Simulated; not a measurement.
The numbers below are computed, except where a source is named.
No3+, configuration [Rn] 5f13 (the NIST ground configuration). Level of theory: scalar-relativistic Kohn-Sham, PBEsol, spin-polarised, spherical densities, finite nucleus; open shells are filled with parallel spins first (spin-orbit coupling, left out, can overturn this in heavy ions); Fermi nuclear charge, rms radius 5.9 fm (estimated from 0.836 A^(1/3) + 0.57 fm) (a radial shooting solver on a logarithmic mesh with Libxc functionals).

Local quantities along the radius. ELF = 1/(1 + alpha^2) is the electron localisation function; alpha = (tau - tau_W)/tau_unif compares the Pauli kinetic energy density with that of the uniform gas (summed over spins); s = |grad rho|/(2 (3 pi^2)^(1/3) rho^(4/3)) is the reduced gradient; -r V(r) is the screened charge that the Kohn-Sham potential of spin up presents (atomic units). tau is taken from the large components.

r (bohr)     ELF    alpha       s  -r V(r)
0.0007651  1.000  0.01662   1.079    101.5
0.00102    1.000  0.01966  0.9433    101.2
0.001372   0.999  0.02424  0.8375    101.0
0.00183    0.999  0.03106  0.7640    100.6
0.002441   0.998  0.04210  0.7168    100.1
0.003281   0.996  0.06196  0.6941    99.48
0.004377   0.990  0.09873  0.6963    98.66
0.005884   0.969   0.1779  0.7213    97.58
0.007848   0.890   0.3518  0.7569    96.24
0.01055    0.644   0.7435  0.7589    94.49
0.01407    0.377    1.287  0.6303    92.34
0.01892    0.371    1.301  0.3833    89.60
0.02524    0.601   0.8154  0.2828    86.33
0.03366    0.747   0.5813  0.3532    82.36
0.04525    0.633   0.7611  0.4661    77.48
0.06036    0.364    1.321  0.3944    71.89
0.08115    0.495    1.009  0.1983    65.37
0.1082     0.700   0.6552  0.3020    58.29
0.1455     0.458    1.089  0.4341    50.41
0.1941     0.391    1.247  0.1848    42.45
0.2609     0.704   0.6488  0.2661    34.37
0.348      0.525   0.9521  0.5219    27.09
0.4642     0.321    1.456  0.3204    20.61
0.6241     0.637   0.7553  0.2935    14.85
0.8323     0.524   0.9534  0.4559    10.26
1.119      0.468    1.067  0.5090    6.997
1.493      0.531   0.9398  0.7069    5.128
2.007      0.369    1.307   1.315    4.115
2.676      0.078    3.427   2.942    3.573
3.598      0.003    19.18   8.720    3.364
4.799      0.000    236.3   35.08    3.135

On this mesh the ELF has minima near r = 0.016, 0.060, 0.17, 0.46, 0.97 bohr, which separate the shells, and maxima near 0.034 (0.75), 0.11 (0.70), 0.26 (0.70), 0.62 (0.64), 1.5 (0.53).

Timing: the calculation behind this needed 0.31 s on one thread of AMD EPYC 7R43. The host was shared with other jobs.
